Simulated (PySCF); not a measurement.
**SMILES Cl[C@@]12CC=C(C=C)[C@@H]1C2, C₈H₉Cl**

Molfile (atoms numbered from 1):
```
C8H9Cl
     RDKit          3D

 18 19  0  0  0  0  0  0  0  0999 V2000
    2.3776   -1.6049    0.0206 C   0  0  0  0  0  0  0  0  0  0  0  0
    1.8940   -0.7020   -0.8260 C   0  0  0  0  0  0  0  0  0  0  0  0
    0.6550    0.0198   -0.6469 C   0  0  0  0  0  0  0  0  0  0  0  0
    0.0967    0.8545   -1.5353 C   0  0  0  0  0  0  0  0  0  0  0  0
   -1.1759    1.4780   -1.0456 C   0  0  0  0  0  0  0  0  0  0  0  0
   -1.3761    0.8237    0.3080 C   0  0  1  0  0  0  0  0  0  0  0  0
   -2.1010    1.8104    1.5643 Cl  0  0  0  0  0  0  0  0  0  0  0  0
   -1.5784   -0.6556    0.3369 C   0  0  0  0  0  0  0  0  0  0  0  0
   -0.1993   -0.0821    0.5686 C   0  0  1  0  0  0  0  0  0  0  0  0
    3.3067   -2.1137   -0.1685 H   0  0  0  0  0  0  0  0  0  0  0  0
    1.8617   -1.8717    0.9267 H   0  0  0  0  0  0  0  0  0  0  0  0
    2.4337   -0.4671   -1.7344 H   0  0  0  0  0  0  0  0  0  0  0  0
    0.4926    1.0887   -2.5083 H   0  0  0  0  0  0  0  0  0  0  0  0
   -2.0132    1.2866   -1.7210 H   0  0  0  0  0  0  0  0  0  0  0  0
   -1.0707    2.5619   -0.9485 H   0  0  0  0  0  0  0  0  0  0  0  0
   -2.0909   -1.0742    1.1896 H   0  0  0  0  0  0  0  0  0  0  0  0
   -1.7786   -1.1608   -0.5969 H   0  0  0  0  0  0  0  0  0  0  0  0
    0.2574   -0.1851    1.5402 H   0  0  0  0  0  0  0  0  0  0  0  0
  1  2  2  0
  2  3  1  0
  3  4  2  0
  4  5  1  0
  5  6  1  0
  6  7  1  1
  6  8  1  0
  8  9  1  0
  9  3  1  0
  9  6  1  0
  1 10  1  0
  1 11  1  0
  2 12  1  0
  4 13  1  0
  5 14  1  0
  5 15  1  0
  8 16  1  0
  8 17  1  0
  9 18  1  1
M  END
```

Method used: GIAO B97-2/pcSseg-0 magnetisability, rotational g tensor and spin-rotation constants, non-relativistic, gas phase (PySCF). Geometry: GFN2-xTB.

(1) How diamagnetic is it, and how anisotropic?

(2) Split it along the inertial axes a, b, c into diamagnetic and paramagnetic parts about the centre of mass, with the quadrupole moment.

(3) And the rotational g tensor?

Answers

(1) Isotropic -1588 × 10⁻³⁰ J/T², or -95.6 × 10⁻⁶ cm³/mol; principal values -1795, -1522, -1448 × 10⁻³⁰ J/T², anisotropy 317 × 10⁻³⁰ J/T² (root of half the summed squared differences of the principal values). The susceptibility is in cgs units.

(2) 
| axis | χ (10⁻⁶ cm³/mol) | diamagnetic (10⁻⁶ cm³/mol) | paramagnetic (10⁻⁶ cm³/mol) | summed x² of all electrons (Å²) | quadrupole Θ (D Å) |
| --- | --- | --- | --- | --- | --- |
| a | -92.7 | -532.2 | 439.5 | 298.6 | -4.68 |
| b | -90.0 | -1435.6 | 1345.6 | 85.7 | +7.53 |
| c | -104.2 | -1630.5 | 1526.4 | 39.8 | -2.85 |

Anisotropies 2χaa − χbb − χcc = +8.7 and 2χbb − χaa − χcc = +16.9 × 10⁻⁶ cm³/mol. Θ is traceless in Buckingham's convention.

(3) 
| axis | rotational constant (GHz) | g | nuclear part | electronic part |
| --- | --- | --- | --- | --- |
| a | 3.0524 | -0.0177 | 0.6125 | -0.6302 |
| b | 0.8751 | -0.0092 | 0.5441 | -0.5532 |
| c | 0.7705 | -0.0007 | 0.5518 | -0.5525 |

Asymmetric top; isotopes 12C, 35Cl, 1H; no vibrational averaging.

Run time: the PySCF run behind this (18 atoms in its input) took 30 s on one thread of Arm Neoverse N1, with a peak memory of 0.59 GiB. The host was shared with other jobs.
